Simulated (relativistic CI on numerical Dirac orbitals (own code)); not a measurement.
**Electric-dipole lines of Rn²⁹⁺**

Computed by Dirac-Coulomb-Breit CI, KLI orbitals optimised for each configuration, a model potential for QED, unscaled Slater integrals (own radial code, finite nucleus).

Configurations in the expansion (outside the closed core [Ar] 3d10): 4s2 4p6 4d10 4f11, 4s2 4p6 4d10 4f10 5s, 4s2 4p6 4d9 4f12, 4s2 4p6 4d10 4f9 5s2, 4s2 4p6 4d10 4f10 5p, 4s2 4p6 4d8 4f13, 4s2 4p6 4d10 4f10 5d, 4s2 4p5 4d10 4f12, 4s2 4p6 4d10 4f10 6s, 4s2 4p4 4d10 4f13, 4p6 4d10 4f13, 4s 4p6 4d9 4f13, 4s 4p6 4d10 4f11 5s, 4s 4p6 4d10 4f11 6s. Levels of other configurations are missing.

```csv
λ vac (Å),Lower,Upper,A (s⁻¹),E lower (cm⁻¹),E upper (cm⁻¹)
79.960,4s2 4p6 4d10 4f11 2G°_9/2 [2],4s2 4p6 4d10 4f10 5s 2H_11/2 [175],4.06e+04,31443,1282066
80.467,4s2 4p6 4d10 4f11 2H°_11/2 [3],4s2 4p6 4d10 4f10 5s 4G_9/2 [176],4.15e+04,39433,1282184
80.517,4s2 4p6 4d10 4f11 2G°_9/2 [2],4s2 4p6 4d10 4f10 5s 4H_7/2 [168],8.97e+04,31443,1273418
80.531,4s2 4p6 4d10 4f11 4I°_15/2 [1],4s2 4p6 4d10 4f10 5s 4K_13/2 [140],9.88e+04,0,1241752
82.720,4s2 4p6 4d10 4f11 2P°_3/2 [4],4s2 4p6 4d10 4f10 5s 4G_5/2 [153],4.50e+04,48749,1257653
83.722,4s2 4p6 4d10 4f11 2K°_15/2 [12],4s2 4p6 4d10 4f10 5s 2K_13/2 [186],1.40e+05,102567,1297000
83.886,4s2 4p6 4d10 4f11 2G°_9/2 [2],4s2 4p6 4d10 4f10 5s 4G_7/2 [127],1.24e+05,31443,1223531
84.016,4s2 4p6 4d10 4f11 2H°_11/2 [3],4s2 4p6 4d10 4f10 5s 2G_9/2 [134],1.09e+05,39433,1229684
85.170,4s2 4p6 4d10 4f11 2G°_9/2 [2],4s2 4p6 4d10 4f10 5s 2G_7/2 [110],6.51e+04,31443,1205571
85.572,4s2 4p6 4d10 4f11 2I°_11/2 [22],4s2 4p6 4d10 4f10 5s 2G_9/2 [198],1.85e+05,140022,1308625
85.970,4s2 4p6 4d10 4f11 2H°_11/2 [3],4s2 4p6 4d10 4f10 5s 2K_13/2 [107],2.95e+04,39433,1202627
86.440,4s2 4p6 4d10 4f11 2H°_11/2 [3],4s2 4p6 4d10 4f10 5s 2G_9/2 [101],5.01e+04,39433,1196311
86.760,4s2 4p6 4d10 4f11 2G°_9/2 [2],4s2 4p6 4d10 4f10 5s 2H_11/2 [90],9.64e+04,31443,1184048
87.917,4s2 4p6 4d10 4f11 2G°_9/2 [2],4s2 4p6 4d10 4f10 5s 4F_7/2 [81],7.92e+04,31443,1168877
89.854,4s2 4p6 4d10 4f11 2K°_15/2 [12],4s2 4p6 4d10 4f10 5s 4I_15/2 [117],2.63e+05,102567,1215488
90.735,4s2 4p6 4d10 4f11 2P°_3/2 [4],4s2 4p6 4d10 4f10 5s 4F_5/2 [70],7.14e+04,48749,1150856
93.882,4s2 4p6 4d10 4f11 2H°_11/2 [3],4s2 4p6 4d10 4f10 5s 4I_13/2 [51],2.08e+04,39433,1104601
95.060,4s2 4p6 4d10 4f11 2K°_15/2 [12],4s2 4p6 4d10 4f10 5s 2L_17/2 [72],1.35e+05,102567,1154529
```

Terms are leading LS components. Brackets give the number of a level in order of energy, since labels repeat. The list gives strong lines, with weight on those to low levels, without lines whose two gauges differ by over a factor of 2.5, among the lowest 200 of 2895 levels, so that lines to higher ones, which can be the strongest, are missing. Levels whose partners in the same complex of configurations lie outside the list can be far off, and so can their lines. Rates are taken at the computed energies, electric ones in the length gauge.

At this charge energies of transitions that change n are usually good to better than 1 %, and those within a shell (Δn = 0) to a few per cent. Terms inside the open d or f shell come out 10 to 20 % too wide with unscaled integrals.

LS names give the leading component of a level, which can be under half, so a name can repeat, a term be missing and a line seem to break the LS rules.

Run time: the calculation behind this needed 2.3 s of wall time on one thread (processor not recorded).
